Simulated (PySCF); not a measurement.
Isomers of C7H8ClFSi.

All values: PBE0/pcSseg-1 (PySCF) at GFN2-xTB geometries, gas phase, one conformer each.

Question: Rank by the lowest Hirshfeld charge on any atom, lowest value first.
A. `CC#C[Si@@H]1CC=C(Cl)[C@H]1F`
B. `[CH3:1]/[CH:2]=[CH:3]\[C:4]1=[C:5]([F:6])[SiH2:7][CH:8]=[C:9]1[Cl:10]` with C2–C3–C4–C5 46°
C. `[F:1][CH2:2][c:3]1[cH:4][cH:5][cH:6][c:7]([SiH3:8])[c:9]1[Cl:10]` with F1–C2–C3–C4 0°
D. `[CH:1]#[C:2][Si@:3]1([F:4])[CH2:5][CH2:6][CH:7]=[C:8]([Cl:9])[CH2:10]1` with C2–Si3–C5–C6 -76°, Si3–C5–C6–C7 -54°, C5–C6–C7–C8 33°, C7–C8–C10–Si3 -3°

Answer: D (-0.203 e), A (-0.187 e), B (-0.174 e), C (-0.105 e).

Question: Rank by the highest Hirshfeld charge on any atom, lowest value first.
A. `[CH:1]#[C:2][C@@:3]1([Cl:4])[C:5]([SiH2:6][F:7])=[CH:8][C@H:9]1[CH3:10]` with C3–C5–Si6–F7 167°
B. `[CH2:1]=[C:2]([Cl:3])[C:4]#[C:5][Si@@H:6]([F:7])/[CH:8]=[CH:9]\[CH3:10]` with C5–Si6–C8–C9 56°
C. `[CH3:1]/[CH:2]=[CH:3]/[C:4]1=[C:5]([F:6])[SiH2:7][CH:8]=[C:9]1[Cl:10]` with C2–C3–C4–C5 2°
D. `[CH2:1]=[C:2]([CH3:3])[Si@@H:4]1[CH:5]=[C:6]([F:7])[C:8]([Cl:9])=[CH:10]1` with C1–C2–Si4–C5 51°
E. `[F:1][CH2:2][c:3]1[cH:4][cH:5][cH:6][c:7]([SiH3:8])[c:9]1[Cl:10]` with F1–C2–C3–C4 0°
F. `CC#C[Si@@H]1CC=C(Cl)[C@H]1F`

Answer: E (+0.289 e), C (+0.345 e), D (+0.367 e), F (+0.387 e), A (+0.425 e), B (+0.450 e).

Question: Rank by the lowest IAO charge on any atom, lowest value first.
A. `[F:1][CH2:2][c:3]1[cH:4][cH:5][cH:6][c:7]([SiH3:8])[c:9]1[Cl:10]` with F1–C2–C3–C4 0°
B. `[CH:1]#[C:2][C@@:3]1([Cl:4])[C:5]([SiH2:6][F:7])=[CH:8][C@@H:9]1[CH3:10]` with C3–C5–Si6–F7 170°
C. `[CH3:1]/[CH:2]=[CH:3]/[C:4]1=[C:5]([F:6])[SiH2:7][CH:8]=[C:9]1[Cl:10]` with C2–C3–C4–C5 2°
D. `[CH2:1]=[C:2]([CH3:3])[Si@@H:4]1[CH:5]=[C:6]([F:7])[C:8]([Cl:9])=[CH:10]1` with C1–C2–Si4–C5 51°
E. `[CH:1]#[C:2][Si@:3]1([F:4])[CH2:5][CH2:6][CH:7]=[C:8]([Cl:9])[CH2:10]1` with C2–Si3–C5–C6 -76°, Si3–C5–C6–C7 -54°, C5–C6–C7–C8 33°, C7–C8–C10–Si3 -3°

Answer: E (-0.584 e), B (-0.542 e), D (-0.498 e), C (-0.475 e), A (-0.320 e).

All values together:

```csv
SMILES,μ (D),HOMO (eV),LUMO (eV),lowest IAO charge (e),highest IAO charge (e),lowest Hirshfeld charge (e),highest Hirshfeld charge (e)
C#C[C@@]1(Cl)C([SiH2]F)=C[C@H]1C,1.95,-7.92,-1.09,-0.543 (F),+1.096 (Si),-0.210 (F),+0.425 (Si)
CC#C[Si@@H]1CC=C(Cl)[C@H]1F,4.40,-7.29,-0.41,-0.548 (C),+0.922 (Si),-0.187 (C),+0.387 (Si)
C#C[Si@]1(F)CCC=C(Cl)C1,2.51,-7.14,-0.58,-0.584 (C),+1.355 (Si),-0.203 (F),+0.485 (Si)
C/C=C\C1=C(F)[SiH2]C=C1Cl,1.06,-6.48,-1.82,-0.476 (C),+0.756 (Si),-0.174 (C),+0.347 (Si)
C#C[C@@]1(Cl)C([SiH2]F)=C[C@@H]1C,1.79,-7.91,-1.03,-0.542 (F),+1.095 (Si),-0.210 (F),+0.425 (Si)
C=C(Cl)C#C[Si@@H](F)/C=C\C,1.47,-7.42,-1.62,-0.535 (F),+1.223 (Si),-0.205 (F),+0.450 (Si)
FCc1cccc([SiH3])c1Cl,1.04,-7.38,-0.93,-0.320 (F),+0.598 (Si),-0.105 (F/C),+0.289 (Si)
C/C=C/C1=C(F)[SiH2]C=C1Cl,0.67,-6.24,-1.93,-0.475 (C),+0.758 (Si),-0.174 (C),+0.345 (Si)
C=C(Cl)C#C[Si@@H](F)/C=C/C,1.61,-7.39,-1.59,-0.537 (F),+1.238 (Si),-0.206 (F),+0.452 (Si)
C=C(C)[Si@@H]1C=C(F)C(Cl)=C1,3.18,-6.88,-1.80,-0.498 (C),+0.910 (Si),-0.174 (C),+0.367 (Si)
```

Conformers: `[CH:1]#[C:2][C@@:3]1([Cl:4])[C:5]([SiH2:6][F:7])=[CH:8][C@H:9]1[CH3:10]` with C3–C5–Si6–F7 167°; `[CH:1]#[C:2][Si@:3]1([F:4])[CH2:5][CH2:6][CH:7]=[C:8]([Cl:9])[CH2:10]1` with C2–Si3–C5–C6 -76°, Si3–C5–C6–C7 -54°, C5–C6–C7–C8 33°, C7–C8–C10–Si3 -3°; `[CH3:1]/[CH:2]=[CH:3]\[C:4]1=[C:5]([F:6])[SiH2:7][CH:8]=[C:9]1[Cl:10]` with C2–C3–C4–C5 46°; `[CH:1]#[C:2][C@@:3]1([Cl:4])[C:5]([SiH2:6][F:7])=[CH:8][C@@H:9]1[CH3:10]` with C3–C5–Si6–F7 170°; `[CH2:1]=[C:2]([Cl:3])[C:4]#[C:5][Si@@H:6]([F:7])/[CH:8]=[CH:9]\[CH3:10]` with C5–Si6–C8–C9 56°; `[F:1][CH2:2][c:3]1[cH:4][cH:5][cH:6][c:7]([SiH3:8])[c:9]1[Cl:10]` with F1–C2–C3–C4 0°; `[CH3:1]/[CH:2]=[CH:3]/[C:4]1=[C:5]([F:6])[SiH2:7][CH:8]=[C:9]1[Cl:10]` with C2–C3–C4–C5 2°; `[CH2:1]=[C:2]([Cl:3])[C:4]#[C:5][Si@@H:6]([F:7])/[CH:8]=[CH:9]/[CH3:10]` with C5–Si6–C8–C9 57°; `[CH2:1]=[C:2]([CH3:3])[Si@@H:4]1[CH:5]=[C:6]([F:7])[C:8]([Cl:9])=[CH:10]1` with C1–C2–Si4–C5 51°.

Time and hardware: 10 timed runs behind this (PBE0/pcSseg-1 NMR shielding; inputs of 18 atoms) took 85 s to 2 min of wall time each (median 98 s), on one thread of AMD EPYC or Arm Neoverse N1. The hosts were shared with other jobs.
